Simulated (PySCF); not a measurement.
The vertical singlet excitations below were computed for one of the candidates. Computed with TDDFT CAM-B3LYP/def2-SVPD, vertical, gas phase, core orbitals frozen in the response in PySCF. Geometries: GFN2-xTB, one conformer each.

```csv
state,E (eV),f,"main configurations (H = HOMO, L = LUMO)"
S1,5.83,0.0002,H→L (69%)
S2,6.21,0.0086,"H-1→L (45%), H→L+2 (34%)"
S3,6.41,0.0004,H-1→L+2 (86%)
S4,7.22,0.0064,"H→L+1 (83%), H→L (9%)"
S5,7.32,0.030,"H-1→L+1 (67%), H-1→L (13%), H-2→L (11%)"
S6,7.43,0.011,"H-2→L (75%), H-1→L+1 (13%)"
S7,7.95,0.370,"H-1→L (27%), H→L+2 (22%), H-3→L (14%)"
S8,8.14,0.076,"H→L+3 (38%), H-3→L (15%), H→L (9%)"
```

Triplets computed (Tamm–Dancoff): 5.02, 5.39, 5.50 eV.

**Question.** Which structure fits? All have the formula C3H6OSi.
A. `[SiH2](O)CC#C`
B. `C([SiH2]O)#CC`
C. `CC1=CO[SiH2]1`

**Answer.** B. Its S1 lies at 5.83 eV; the nearest of the others has S1 at 6.51 eV. S1 is HOMO→LUMO (69%). Löwdin shares by element: HOMO carbon 81%, silicon 7%; LUMO silicon 28%, carbon 25% or more, oxygen 21% (atoms not listed hold the other 27%). At the same level the other candidates give, for their lowest levels:
- `C#CC[SiH2]O`: 6.51 eV (f 0.002); 6.76 eV (f 0.027); 6.86 eV (f 0.001); 7.00 eV (f 0.007); 7.38 eV (f 0.028); T1 5.48 eV; HOMO -8.92, LUMO 0.95 eV
- `CC1=CO[SiH2]1`: 4.91 eV (f 0.001); 5.85 eV (f 0.104); 6.13 eV (f 0.004); 6.79 eV (f 0.003); 6.81 eV (f 0.039); T1 3.84 eV; HOMO -7.79, LUMO 0.49 eV

Shape of the structure used: `[CH3:1][C:2]#[C:3][SiH2:4][OH:5]`: H–O5–Si4–C3 55°.

Cost: 3 timed runs behind this (TDDFT CAM-B3LYP/def2-SVPD; inputs of 11 atoms) took 23 to 27 s of wall time each, on one thread of Arm Neoverse V1. The hosts were shared, so the times are rough.
